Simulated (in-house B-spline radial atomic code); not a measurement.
**Solving the quasi-particle equation for 7s of No**

Configuration [Rn] 5f14 7s2, start PBE; correlation leaves out the 14 deepest shells. Computed with a B-spline radial code for spherical atoms: all electrons, scalar-relativistic (spin-free one-electron X2C), finite nucleus, each spin shell either full or empty, empty states to l = 9 with an (l + 1/2)⁻⁴ tail; G0W0 by contour deformation at full frequency.

At the mean-field level ε = -4.095 eV the matrix elements are Σx = -8.678 eV, v_xc = -7.235 eV and Σc(ε) = -1.593 eV, and the slope of the correlation self-energy is dΣc/dω = -0.1598. The quasi-particle energy solves E = ε + Σx − v_xc + Σc(E).

Q: What does the linearised equation give?

A: Z = 1/(1 − dΣc/dω) = 1/1.1598 = 0.8622. The first-order shift is Σx − v_xc + Σc(ε) = -8.678 − (-7.235) + (-1.593) = -3.036 eV, so E ≈ ε + Z × shift = -4.095 + 0.8622 × (-3.036) = -6.713 eV.

Q: How does that compare with the full solution and with static screening?

A: Solving the equation at full frequency dependence gives E = -6.633 eV, where Σc = -1.095 eV and the weight is 0.773; the linearised value is off by 80 meV; so low a weight means that a satellite takes much of the strength. Leaving Z out would give -7.131 eV. Static COHSEX puts -3.042 eV in place of Σc and gives -8.580 eV, 1.95 eV deeper. The tabulated removal energy is 6.626 eV (NIST, measured); the run leaves out spin-orbit coupling, Breit and QED terms.

Time and hardware: the run behind this needed 6 s of wall time on one thread of Arm Neoverse V1. The host was shared with other jobs.
